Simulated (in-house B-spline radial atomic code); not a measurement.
Whole-atom quantities along the 18-electron series, configuration [Ne] 3s2 3p6. Computed with an all-electron radial atomic-structure program (B-spline basis): non-relativistic Hartree-Fock, average of the configuration, point nuclei.

This level leaves out relativity, spin-orbit splitting included, which matters for heavy ions.

| ion | Z | E/Z² (Eh) | Σ<r²> (bohr²) | n(0)/Z³ (bohr⁻³) | Lamb diamagnetic shielding (ppm) | repulsion over attraction |
| --- | --- | --- | --- | --- | --- | --- |
| Eu45+ | 63 | -2.1732 | 0.58685 | 0.71206 | 5147.8 | 0.055822 |
| Gd46+ | 64 | -2.1772 | 0.56593 | 0.71246 | 5234.59 | 0.054994 |
| Tb47+ | 65 | -2.1811 | 0.5461 | 0.71286 | 5321.37 | 0.054189 |
| Dy48+ | 66 | -2.1849 | 0.5273 | 0.71324 | 5408.16 | 0.053407 |
| Ho49+ | 67 | ? | ? | ? | ? | ? |
| Er50+ | 68 | -2.1922 | 0.49251 | 0.71397 | 5581.73 | 0.051909 |
| Tm51+ | 69 | -2.1956 | 0.4764 | 0.71432 | 5668.51 | 0.05119 |
| Yb52+ | 70 | -2.199 | 0.46106 | 0.71467 | 5755.3 | 0.050492 |
| Lu53+ | 71 | -2.2023 | 0.44646 | 0.715 | 5842.08 | 0.049811 |
| Hf54+ | 72 | -2.2055 | 0.43254 | 0.71532 | 5928.87 | 0.049149 |
| Ta55+ | 73 | -2.2087 | 0.41926 | 0.71564 | 6015.65 | 0.048504 |
| W56+ | 74 | -2.2117 | 0.40659 | 0.71595 | 6102.43 | 0.047876 |
| Re57+ | 75 | -2.2147 | 0.39448 | 0.71625 | 6189.22 | 0.047264 |
| Os58+ | 76 | -2.2176 | 0.38291 | 0.71654 | 6276 | 0.046667 |
| Ir59+ | 77 | ? | ? | ? | ? | ? |
| Pt60+ | 78 | -2.2231 | 0.36124 | 0.71711 | 6449.57 | 0.045517 |
| Au61+ | 79 | ? | ? | ? | ? | ? |
| Hg62+ | 80 | -2.2284 | 0.34137 | 0.71764 | 6623.13 | 0.044422 |
| Tl63+ | 81 | -2.231 | 0.33204 | 0.7179 | 6709.92 | 0.043894 |
| Pb64+ | 82 | -2.2335 | 0.32309 | 0.71816 | 6796.7 | 0.043378 |
| Bi65+ | 83 | -2.2359 | 0.3145 | 0.7184 | 6883.48 | 0.042875 |
| Po66+ | 84 | -2.2383 | 0.30625 | 0.71865 | 6970.26 | 0.042382 |
| At67+ | 85 | -2.2407 | 0.29831 | 0.71888 | 7057.05 | 0.041901 |
| Rn68+ | 86 | -2.2429 | 0.29069 | 0.71911 | 7143.83 | 0.041431 |

**Question.** Fill in the row of Ho49+.

**Answer.** E/Z² (Eh): -2.1886; Σ<r²> (bohr²): 0.50946; n(0)/Z³ (bohr⁻³): 0.71361; Lamb diamagnetic shielding (ppm): 5494.94; repulsion over attraction: 0.052647.

**Question.** Fill in the row of Ir59+.

**Answer.** E/Z² (Eh): -2.2204; Σ<r²> (bohr²): 0.37184; n(0)/Z³ (bohr⁻³): 0.71683; Lamb diamagnetic shielding (ppm): 6362.78; repulsion over attraction: 0.046085.

**Question.** Fill in the row of Au61+.

**Answer.** E/Z² (Eh): -2.2258; Σ<r²> (bohr²): 0.35109; n(0)/Z³ (bohr⁻³): 0.71738; Lamb diamagnetic shielding (ppm): 6536.35; repulsion over attraction: 0.044963.

**Question.** With what power of Z does the column «Σ<r²> (bohr²)» change over this range?

**Answer.** A fit of the logarithm of its size against log Z from Z = 63 to 86 has slope -2.26. Unscreened non-relativistic hydrogenic orbitals would give -2.

Time and hardware: 24 timed runs behind this took 0.02 to 0.12 s of wall time each (median 0.04 s), on one thread (processor not recorded).
